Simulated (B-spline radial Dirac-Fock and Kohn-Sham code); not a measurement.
## Two-hole binding energies of No³²⁺

System: No³²⁺, configuration [Xe] 4f14 5d2.

These are calculated numbers from an atomic code on a B-spline grid; the model is relaxed Dirac-Fock hole states (ΔSCF) with Breit and QED corrections and a finite nucleus. U is the two-hole binding energy less the two single-hole energies, the effective repulsion of the holes after relaxation. Each two-hole energy is an average over J within one jj subconfiguration.

```
          holes  E(a) (eV)  E(b) (eV)  E(ab) (eV)  U (eV)
   1s⁻¹ 3p1/2⁻¹   150205.5     8232.2    158709.6   271.9
   1s⁻¹ 3p3/2⁻¹   150205.5     6701.2    157110.7   204.0
   2s⁻¹ 2p1/2⁻¹    30236.6    29262.3     59915.0   416.0
        2p1/2⁻²    29262.3    29262.3     59090.9   566.3
   2s⁻¹ 3d3/2⁻¹    30236.6     6023.1     36453.7   194.0
2p1/2⁻¹ 3p3/2⁻¹    29262.3     6701.2     36146.1   182.6
   2p3/2⁻¹ 3s⁻¹    22855.9     8676.3     31716.4   184.2
2p3/2⁻¹ 3d3/2⁻¹    22855.9     6023.1     29073.8   194.8
        3d3/2⁻²     6023.1     6023.1     12197.3   151.1
        4d5/2⁻²     2024.3     2024.3      4115.6    67.0
        4f5/2⁻²     1599.7     1599.7      3270.7    71.3
4f5/2⁻¹ 4f7/2⁻¹     1599.7     1578.6      3250.6    72.2
        4f7/2⁻²     1578.6     1578.6      3228.0    70.8
        5p1/2⁻²     1277.7     1277.7           ?       ?
```

Question: Give the missing two-hole energy and U.

Answer: E(ab) = 2599.7 eV and U = 44.3 eV.
